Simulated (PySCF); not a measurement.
Compound: C4H9NO2.
Numbering: `[CH3:1][C:2]([CH3:3])([CH3:4])[N+:5](=[O:6])[O-:7]` (hydrogens: H8, H9, H10 on C1; H11, H12, H13 on C3; H14, H15, H16 on C4)

Geometry (PBE0-D3(BJ)/def2-SVP, Å), atoms numbered from 1 in this order:
```xyz
16
C4H9NO2 angstrom
C     -0.8066   -0.9004   -1.1608
C     -0.0061   -0.2471   -0.0398
C      1.1360    0.5993   -0.5896
C      0.4777   -1.2611    0.9787
N     -0.9674    0.7320    0.6520
O     -1.2054    0.5719    1.8245
O     -1.4273    1.6120   -0.0383
H     -0.1526   -1.5785   -1.7278
H     -1.6438   -1.4891   -0.7566
H     -1.2066   -0.1393   -1.8436
H      0.7537    1.3665   -1.2756
H      1.6874    1.0943    0.2239
H      1.8380   -0.0479   -1.1350
H      1.1520   -1.9711    0.4775
H     -0.3594   -1.8214    1.4153
H      1.0262   -0.7765    1.7975
```

Theory: TDDFT B3LYP/def2-SVPD, vertical, gas phase, core orbitals frozen in the response in PySCF 2.14.0, density-fitted response routines.

```csv
state,E (eV),E (kJ/mol),λ (nm),f,|μ| (D),"main configurations (H = HOMO, L = LUMO)"
S1,4.31,416,287.5,0.0001,0.05,H→L (99%)
S2,4.59,442,270.4,0.0001,0.07,H-1→L (99%)
S3,6.88,664,180.2,0.012,0.68,"H-3→L (84%), H-2→L (10%)"
S4,6.89,665,179.9,0.041,1.26,"H-4→L (45%), H-2→L (37%), H-3→L (15%)"
S5,7.15,690,173.4,0.095,1.87,"H-4→L (48%), H-2→L (45%)"
S6,7.58,732,163.5,0.0020,0.27,H-5→L (99%)
```

The lowest singlet comes at 287 nm (416 kJ/mol) in the ultraviolet; it is dark (f under 0.0005); its leading configuration is HOMO→LUMO (99%). The most intense listed level is S5 at 7.15 eV (173 nm, f = 0.095), 2.84 eV above S1. Löwdin shares by element: HOMO oxygen 87%, nitrogen 4%; LUMO oxygen 56%, nitrogen 38%. Orbital energies (eV): HOMO-3 -10.04, HOMO-2 -8.92, HOMO-1 -8.49, HOMO -8.33, LUMO -2.06, LUMO+1 0.16, LUMO+2 1.17. The listed states span 3.27 eV, and the widest gap between neighbours is 2.29 eV (S2 to S3). Of the 6 states listed, 3 reach f = 0.01 and 2 stay under 0.0005. Only the lowest 6 singlets were computed, as vertical energies without vibronic structure.

The run took 32 s of wall time on one thread, Intel Xeon Platinum 8559C (x86_64), on a shared host, and the process peaked at 0.97 GiB of memory.
